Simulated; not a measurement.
Reactions of ClH₃O₃Zr (`[OH][Zr]([OH])([OH])[Cl]`).

Isolated molecules relaxed with PBE0-D4/def2-TZVP; ΔE leaves out vibrations. CCSD(T)/CBS is the MP2 limit (def2-TZVPP, def2-QZVPP) plus CCSD(T) − MP2 in def2-TZVPP, frozen cores. This one scheme is used for every species. DFT in def2-TZVPP. Elements past krypton have def2 core potentials. For Br, I, In, Zr outer-core shells are correlated without core-valence functions, which leaves a few kJ/mol of doubt a bond. Scalar relativity is left out up to krypton. Each species was taken in one conformer, which may not be the lowest. Close contacts that the SMILES don't draw, and that count in the energies: Br···In 3.07 Å in `[CH3][InH][CH2]Br`.

```
                                                                                                     reaction  CCSD/CBS(def2) (eV)  r2SCAN-D4 (eV)  PBE0-D4 (eV)  ωB97M-V (eV)
          `[OH][Zr]([OH])([OH])[Cl]` + `F[Si]1(S)C[SiH2]1` → `[OH][Zr]([OH])([SH])[Cl]` + `O[Si]1(F)C[SiH2]1`                -0.02           -0.02          0.01          0.00
                   `[OH][Zr]([OH])([OH])[Cl]` + `FB(F)c1ccccc1` → `[OH][Zr]([OH])([Cl])[c]1ccccc1` + `OB(F)F`                 0.65            0.66          0.63          0.69
          `[OH][Zr]([OH])([OH])[Cl]` + `[CH3][InH][CH2]Br` → `[OH][Zr]([OH])([OH])[Br]` + `[CH3][InH][CH2]Cl`                 0.16            0.14          0.13          0.14
`[OH][Zr]([OH])([OH])[Cl]` + `C[O][In]([OH])[O]C(C)C` → `CC(C)[O][Zr]([OH])([OH])[Cl]` + `C[O][In]([OH])[OH]`                -0.12           -0.10         -0.13         -0.11
                        `[OH][Zr]([OH])([OH])[Cl]` + `CB[SiH2]C` → `[CH3][Zr]([OH])([OH])[OH]` + `C[SiH2]BCl`                 1.20            1.25          1.23          1.22
                                            `[OH][Zr]([OH])([OH])[Cl]` + HI → `[OH][Zr]([OH])([OH])[I]` + HCl                 0.07            0.09          0.06          0.10
`[OH][Zr]([OH])([OH])[Cl]` + `CC(C)[O][In]([Cl])[Cl]` → `CC(C)[O][Zr]([OH])([OH])[Cl]` + `[OH][In]([Cl])[Cl]`                -0.12           -0.11         -0.13         -0.12
                        `[OH][Zr]([OH])([OH])[Cl]` + `N[SiH](O)S` → `[OH][Zr]([OH])([SH])[Cl]` + `N[SiH](O)O`                -0.18           -0.19         -0.15         -0.15
                                          `[OH][Zr]([OH])([OH])[Cl]` + H₂S → `[OH][Zr]([OH])([OH])[SH]` + HCl                 0.77            0.76          0.73          0.78
```

Question: Give the CCSD(T)/CBS values in the same order. (Estimate.)

Answer: Computed: -0.03, 0.62, 0.16, -0.11, 1.18, 0.05, -0.12, -0.20, 0.74 eV.

Largest T1 diagnostic: 0.017, for `C[O][In]([OH])[OH]`.

Wall-clock times of runs on species here (2 to 19 atoms): PBE0-D4/def2-TZVPP single point (25 runs), 0.2 to 23 s each on 2 to 4 threads, plus one NVIDIA H100 GPU for 5 of the runs; B97M-V/def2-TZVPP single point (17 runs), 0.55 to 31 s each on 2 to 4 threads, plus one NVIDIA H100 GPU for 4 of the runs; MP2/def2-QZVPP single point (20 runs), 3.3 to 24 s each on 2 to 4 threads, plus one NVIDIA H100 GPU for 7 of the runs; PBE0-D4/def2-TZVP vibrational analysis (14 runs), 1.5 s to 2.9 min each on 2 to 4 threads, plus one NVIDIA H100 GPU for one of the runs. They ran on various AMD EPYC, Arm Neoverse and Intel Xeon processors (where recorded). Some hosts and some GPUs were shared with other jobs. The program was a development build.
